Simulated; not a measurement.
Species: CH4N, SMILES `[CH2]N` (charge 0, multiplicity 2).

Q: Give a relaxed geometry from the program with PBE0-D4/def2-TZVP.

A: This is not unique; one that fits is the end point of this relaxation (other conformers can exist; outside a Z-matrix the atoms follow the SMILES, hydrogens last).
Z-matrix (Å, degrees):
```
C
H 1 1.0815
H 1 1.0815 2 118.69
N 1 1.3859 2 116.84 3 -148.62
H 4 1.0080 1 115.47 2 -39.20
H 4 1.0080 5 111.37 1 134.26
```
